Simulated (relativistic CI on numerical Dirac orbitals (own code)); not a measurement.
## Electric-dipole lines of Md5+

Calculated at this level of theory: Dirac-Coulomb-Breit CI, orbitals from a KLI potential per configuration, QED by a radiative potential, valence Slater integrals scaled by 0.85, P86 correlation energy added to each configuration (own radial code, finite nucleus).

CI space (outside the closed core [Xe] 4f14 5d10): 5f10 6s2 6p6, 5f12 6s2 6p4, 5f11 6s2 6p5, 5f9 6s2 6p6 6d, 5f9 6s2 6p6 7s, 5f9 6s2 6p6 7p, 5f10 6s2 6p5 7s, 5f9 6s2 6p6 8s, 5f10 6s 6p6 6d, 5f9 6s2 6p6 8p, 5f12 6p6, 5f12 6s 6p5, 5f9 6s2 6p6 9s, 5f11 6s 6p6, 5f9 6s 6p6 7s2. Levels of other configurations are missing.

```
λ vac (nm)                  Lower                       Upper   A (s⁻¹)        gf  Branching (%)
    50.286  5f10 6s2 6p6 5I_8 [1]  5f9 6s2 6p6 6d 3L°_8 [393]  6.83e+08  4.40e-01           85.3
    50.289  5f10 6s2 6p6 5I_8 [1]  5f9 6s2 6p6 6d 5K°_9 [392]  5.62e+09  4.05e+00           99.1
    50.762  5f10 6s2 6p6 5I_8 [1]  5f9 6s2 6p6 6d 5I°_7 [377]  1.58e+08  9.17e-02           58.8
    51.177  5f10 6s2 6p6 5I_8 [1]  5f9 6s2 6p6 6d 3L°_7 [365]  1.25e+08  7.36e-02           69.8
    51.247  5f10 6s2 6p6 5I_8 [1]  5f9 6s2 6p6 6d 5K°_9 [363]  8.97e+08  6.71e-01           98.0
    51.419  5f10 6s2 6p6 5I_8 [1]  5f9 6s2 6p6 6d 5H°_7 [357]  8.17e+07  4.86e-02           38.5
    51.741  5f10 6s2 6p6 5I_8 [1]  5f9 6s2 6p6 6d 5K°_8 [348]  2.46e+08  1.68e-01           81.4
    52.286  5f10 6s2 6p6 5I_8 [1]  5f9 6s2 6p6 6d 5K°_8 [337]  1.14e+08  7.92e-02           95.8
    53.432  5f10 6s2 6p6 3G_5 [2]  5f9 6s2 6p6 6d 3G°_4 [395]  2.04e+08  7.86e-02           48.3
    53.477  5f10 6s2 6p6 5I_8 [1]  5f9 6s2 6p6 6d 7G°_7 [311]  1.50e+08  9.62e-02           52.4
    53.552  5f10 6s2 6p6 5I_8 [1]  5f9 6s2 6p6 6d 5H°_7 [309]  1.67e+08  1.08e-01           66.8
    54.152  5f10 6s2 6p6 3G_5 [2]  5f9 6s2 6p6 6d 3F°_4 [371]  1.88e+08  7.44e-02           65.1
    54.723  5f10 6s2 6p6 5I_7 [4]  5f9 6s2 6p6 6d 5H°_6 [380]  1.11e+08  6.48e-02           56.6
    54.827  5f10 6s2 6p6 5I_8 [1]  5f9 6s2 6p6 6d 5I°_8 [285]  1.33e+08  1.02e-01           97.4
    55.033  5f10 6s2 6p6 5I_7 [4]  5f9 6s2 6p6 6d 3K°_8 [370]  8.99e+07  6.94e-02           89.4
    55.145  5f10 6s2 6p6 3D_2 [3]  5f9 6s2 6p6 6d 3D°_1 [367]  4.45e+08  6.09e-02           77.6
    55.455  5f10 6s2 6p6 3H_6 [5]  5f9 6s2 6p6 6d 5H°_5 [375]  1.52e+08  7.73e-02           52.3
    55.885  5f10 6s2 6p6 5I_8 [1]  5f9 6s2 6p6 6d 7K°_8 [271]  1.30e+08  1.03e-01           93.9
    56.118  5f10 6s2 6p6 5I_8 [1]  5f9 6s2 6p6 6d 7H°_7 [268]  1.06e+08  7.48e-02           67.1
    56.316  5f10 6s2 6p6 3D_2 [3]  5f9 6s2 6p6 6d 3P°_2 [339]  2.91e+08  6.91e-02           93.2
    57.259  5f10 6s2 6p6 3G_5 [2]  5f9 6s2 6p6 6d 5F°_5 [306]  2.89e+08  1.56e-01           51.9
    57.308  5f10 6s2 6p6 3H_6 [5]  5f9 6s2 6p6 6d 3H°_6 [335]  1.48e+08  9.44e-02           61.1
    57.319  5f10 6s2 6p6 3H_6 [5]  5f9 6s2 6p6 6d 5H°_5 [334]  1.52e+08  8.23e-02           48.1
    57.486  5f10 6s2 6p6 3D_2 [3]  5f9 6s2 6p6 6d 3D°_3 [316]  2.36e+08  8.17e-02           80.3
    57.600  5f10 6s2 6p6 5I_8 [1]  5f9 6s2 6p6 6d 7H°_8 [252]  2.51e+08  2.13e-01           97.1
    58.056  5f10 6s2 6p6 3F_4 [6]  5f9 6s2 6p6 6d 3F°_4 [345]  2.78e+08  1.26e-01           73.8
    58.058  5f10 6s2 6p6 3H_6 [5]  5f9 6s2 6p6 6d 5G°_6 [320]  2.22e+08  1.46e-01           66.8
    58.785  5f10 6s2 6p6 3G_5 [2]  5f9 6s2 6p6 6d 5G°_6 [283]  1.33e+08  8.97e-02           56.3
    59.675  5f10 6s2 6p6 3G_5 [2]  5f9 6s2 6p6 6d 7F°_6 [275]  1.31e+08  9.10e-02           62.8
    59.784  5f10 6s2 6p6 3F_4 [6]  5f9 6s2 6p6 6d 5F°_5 [314]  2.42e+08  1.43e-01           86.5
```

Terms are leading LS components. Brackets give the number of a level in order of energy, since labels repeat. The list gives strong lines, with weight on those to low levels, without lines whose two gauges differ by over a factor of 2.5, among the lowest 400 of 9727 levels, so that lines to higher ones, which can be the strongest, are missing. Levels whose partners in the same complex of configurations lie outside the list can be far off, and so can their lines. Rates are taken at the computed energies, electric ones in the length gauge.

At this charge configurations can still be misplaced by up to about 7 % of their energy. Levels and lines within the n = 5 or 6 shells can be off by up to 10 % or somewhat more, and those that change n by about 2 %, since core polarisation is missing.

LS names give the leading component of a level, which can be under half, so a name can repeat, a term be missing and a line seem to break the LS rules.

Cost: the calculation behind this needed 15 s on one thread (processor not recorded).
